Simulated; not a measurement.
Charge is removed step by step from the 7s down level of neutral californium, starting from [Rn] 5f10 7s(up 1, down 1). All-electron calculation, scalar-relativistic Kohn-Sham, PBEsol, spin-polarised, spherical densities, point nucleus; open shells are filled with parallel spins first (spin-orbit coupling, left out, can overturn this in heavy ions). Program: a radial shooting solver on a logarithmic mesh with Libxc functionals.

removed (e)  E - E(0) (eV)  eigenvalue (eV)  E minus straight line (eV)
0                    0.000           -3.906                       0.000
0.125                0.524           -4.485                      -0.258
0.25                 1.120           -5.069                      -0.444
0.375                1.790           -5.658                      -0.556
0.5                  2.534           -6.250                      -0.595
0.625                3.352           -6.847                      -0.559
0.75                 4.245           -7.449                      -0.448
0.875                5.213           -8.062                      -0.262
1                    6.257           -8.627                       0.000

Removing the whole electron costs 6.257 eV by Delta-SCF, against 3.906 eV from minus the eigenvalue at the starting occupation. Slater's transition state (half an electron removed) gives 6.250 eV. Integrating minus the eigenvalue over the occupation (Janak's theorem) gives 6.261 eV. In this scalar-relativistic scheme the density is built from large components alone, so the theorem holds only approximately. The mean slope of the eigenvalue, de/dn, is 4.72 eV per electron. Ionisation energy of Cf in the NIST Atomic Spectra Database: 6.282 eV (measured).

Timing: 9 timed runs behind this took 0.47 to 0.63 s of wall time each (median 0.6 s), on one thread (processor not recorded).
